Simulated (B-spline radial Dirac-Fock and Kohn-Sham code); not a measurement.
**Scattering functions of Th⁶⁷⁺**

System: Th⁶⁷⁺ in the configuration [Ar] 3d5.

Model: configuration-average Dirac-Fock orbitals. Program: a B-spline atomic structure program. f₀ is the Fourier transform of the spherical electron density, S the Waller-Hartree incoherent function, and s = sin θ/λ. The electron scattering factor follows from the Mott-Bethe formula f_e = 0.023934 Å⁻¹·(Z − f₀)/s².

```csv
s (Å⁻¹),f₀,S,f_e (Å)
0,23.000,0.000,–
0.05,22.994,0.006,641.490
0.1,22.975,0.023,160.417
0.15,22.945,0.052,71.329
0.2,22.902,0.092,40.148
0.25,22.847,0.143,25.716
0.3,22.780,0.205,17.876
0.35,22.702,0.278,13.149
0.4,22.612,0.362,10.080
0.45,22.510,0.456,7.977
0.5,22.397,0.560,6.472
0.6,22.139,0.798,4.512
0.7,21.840,1.072,3.329
0.8,21.502,1.379,2.562
0.9,21.128,1.716,2.035
1,20.720,2.080,1.658
1.1,20.284,2.466,1.379
1.2,19.821,2.871,1.166
1.4,18.832,3.726,0.869
1.6,17.782,4.615,0.675
1.8,16.698,5.515,0.541
2,15.608,6.407,0.445
2.5,13.000,8.506,0.295
3,10.753,10.335,0.211
3.5,8.977,11.871,0.158
4,7.662,13.150,0.123
5,6.057,15.124,0.080
6,5.166,16.590,0.056
```

f₀ starts at the number of electrons, 23, and has fallen to half at s ≈ 2.83 Å⁻¹. The sum of ⟨r²⟩ over the electrons is 0.3333 bohr². For an ion f_e diverges as s goes to zero, because of the net charge.

Values without a named source are computed, but for edge energies of neutral atoms, which are taken from tables.
